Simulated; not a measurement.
Values are calculated unless marked as measured or tabulated.
All-electron atom: the francium ion Fr43+ in [Kr] 4d8 (the NIST ground configuration).

Code: a radial shooting solver on a logarithmic mesh with Libxc functionals. Model: non-relativistic Kohn-Sham, TPSS, spin-polarised, spherical densities, point nucleus; open shells are filled with parallel spins first (spin-orbit coupling, left out, can overturn this in heavy ions); meta-GGA in the generalised Kohn-Sham scheme; relativity is left out, which matters for an element this heavy.

Energy parts (eV):
| part | energy |
|---|---|
| total | -579733.88 |
| kinetic | 579663.45 |
| electron-nucleus | -1285307.13 |
| Hartree | 134578.34 |
| exchange-correlation | -8668.53 |

Orbitals (lengths in bohr, moments of r in powers of bohr):
| orbital | occ. | eigenvalue (eV) | <r^2> | <1/r> | <r> |
|---|---|---|---|---|---|
| 1s up | 1 | -91376.62 | 0.0004038 | 86.46 | 0.01738 |
| 1s down | 1 | -91376.63 | 0.0004038 | 86.46 | 0.01738 |
| 2s up | 1 | -17234.91 | 0.006229 | 20.44 | 0.07293 |
| 2s down | 1 | -17232.07 | 0.006229 | 20.45 | 0.07292 |
| 2p up | 3 | -16699.49 | 0.004584 | 20.48 | 0.06156 |
| 2p down | 3 | -16697.39 | 0.004583 | 20.48 | 0.06155 |
| 3s up | 1 | -5647.842 | 0.03706 | 8.102 | 0.1805 |
| 3s down | 1 | -5646.881 | 0.03703 | 8.105 | 0.1805 |
| 3p up | 3 | -5396.791 | 0.03388 | 8.054 | 0.1714 |
| 3p down | 3 | -5395.656 | 0.03385 | 8.055 | 0.1713 |
| 3d up | 5 | -4933.981 | 0.02574 | 7.974 | 0.1489 |
| 3d down | 5 | -4931.765 | 0.02574 | 7.973 | 0.1489 |
| 4s up | 1 | -2553.170 | 0.1458 | 3.975 | 0.3606 |
| 4s down | 1 | -2547.472 | 0.1460 | 3.971 | 0.3609 |
| 4p up | 3 | -2438.638 | 0.1439 | 3.919 | 0.3570 |
| 4p down | 3 | -2432.832 | 0.1441 | 3.915 | 0.3572 |
| 4d up | 5 | -2233.110 | 0.1361 | 3.813 | 0.3454 |
| 4d down | 3 | -2227.100 | 0.1364 | 3.810 | 0.3456 |
| 5s up | 0 | -1443.662 | 0.4292 | 2.290 | 0.6207 |
| 5s down | 0 | -1441.488 | 0.4301 | 2.287 | 0.6213 |
| 5p up | 0 | -1388.569 | 0.4354 | 2.254 | 0.6239 |
| 5p down | 0 | -1386.404 | 0.4364 | 2.251 | 0.6247 |

The highest occupied level is 4d down at -2227.1 eV. The electron density at the nucleus is 4.746e+05 e/bohr^3. The spin density at the nucleus is -2.804 e/bohr^3 (1s -0.042, 2s -4.588, 3s -3.241, 4s 5.068). Summed over all electrons, <r^2> = 2.821 bohr^2, which gives a Langevin (diamagnetic) susceptibility term of -2.23 x 10^-6 cm^3/mol. For comparison, the ionisation energy in NIST's Atomic Spectra Database is 2247 eV (theoretical). In exact Kohn-Sham theory the highest level is minus the ionisation energy, but local and semilocal functionals leave it too shallow, through self-interaction and a potential that decays too fast; potentials with the right tail come closer.

Run time: the run behind this took 0.13 s of wall time on one thread (processor not recorded).
